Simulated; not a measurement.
Consider the substitution at a C–C bond: `C=COCCO` + `C1N[SiH2]O1` → `OCN1CO[SiH2]1` + `C=COC`.

Calculated with an electronic-structure code (gas phase, PBE0-D4/def2-TZVP geometries, no zero-point term in ΔE). CCSD(T)/CBS adds triple-zeta CCSD(T) − MP2 to the extrapolated MP2 energy (def2 sets, frozen cores). Functionals use def2-TZVPP. Each species was taken in one conformer, which may not be the lowest.

`C=COCCO`:

Cartesian coordinates in Å:
```
C -2.032 0.513 -1.123
C -1.702 0.331 0.151
O -0.476 0.124 0.667
C 0.606 0.068 -0.245
C 1.844 -0.225 0.561
O 1.779 -1.476 1.200
H -1.316 0.512 -1.933
H -3.072 0.670 -1.371
H -2.445 0.339 0.942
H 0.427 -0.728 -0.978
H 0.702 1.024 -0.775
H 2.005 0.586 1.285
H 2.707 -0.253 -0.108
H 0.974 -1.484 1.726
```

`C1N[SiH2]O1`:

Cartesian coordinates in Å:
```
C 1.063 -0.096 -0.271
N -0.221 0.192 -0.920
Si -0.929 0.185 0.655
O 0.666 0.001 1.106
H 1.831 0.656 -0.484
H 1.454 -1.097 -0.493
H -0.471 -0.337 -1.738
H -1.832 -0.946 1.012
H -1.560 1.441 1.132
```

`OCN1CO[SiH2]1`:

Cartesian coordinates in Å:
```
O -0.910 2.108 0.672
C -0.034 1.418 -0.188
N -0.125 0.009 -0.062
C 0.453 -0.722 1.066
O 0.573 -2.017 0.459
Si 0.033 -1.424 -1.003
H -1.792 1.752 0.527
H 0.963 1.789 0.082
H -0.222 1.678 -1.238
H 1.436 -0.331 1.363
H -0.203 -0.778 1.941
H 1.034 -1.417 -2.106
H -1.206 -2.065 -1.513
```

`C=COC`:

Z-matrix (Å, degrees):
```
C
O 1 1.408
H 1 1.095 2 111.0
H 1 1.089 2 106.6 3 119.3
H 1 1.095 2 111.0 3 -121.4
C 2 1.344 1 116.4 3 60.7
C 6 1.330 2 128.1 1 0.0
H 6 1.085 2 110.2 1 -180.0
H 7 1.081 6 123.6 2 -0.0
H 7 1.081 6 118.7 2 180.0
```

```csv
level,ΔE (kJ/mol)
PBE,11.2
CCSD(T)/def2-TZVPP,14.6
HF/def2-QZVPP,13.8
CCSD/CBS(def2),17.4
```

**Question.** What does CCSD(T)/CBS give? (Estimate.)

**Answer.** The calculation gave: +16.7 kJ/mol. The listed levels differ from it by -5.5, -2.1, -2.9, 0.7 kJ/mol.

Largest T1 diagnostic among the species: 0.012.

CCSD(T)/CBS has its own doubt, a few kJ/mol and more with outer-core shells, so smaller differences from it don't rank the levels.

Wall-clock times of runs on species here (9 to 14 atoms): PBE0-D4/def2-TZVPP single point (4 runs), 1.8 to 3.1 s each on 2 threads, plus one NVIDIA H100 GPU for 2 of the runs; MP2/def2-QZVPP single point (4 runs), 3.6 to 31 s each on 2 threads, plus one NVIDIA H100 GPU for 2 of the runs; CCSD(T)/def2-TZVPP single point (4 runs), 4.2 s to 2 min each on 2 threads, plus one NVIDIA H100 GPU for 2 of the runs; PBE0-D4/def2-TZVP vibrational analysis (2 runs), 2 to 2.3 min each on 2 threads. They ran on AMD EPYC 7R13 or Arm Neoverse V1 (where recorded). Some hosts and some GPUs were shared, and the program was a development build.
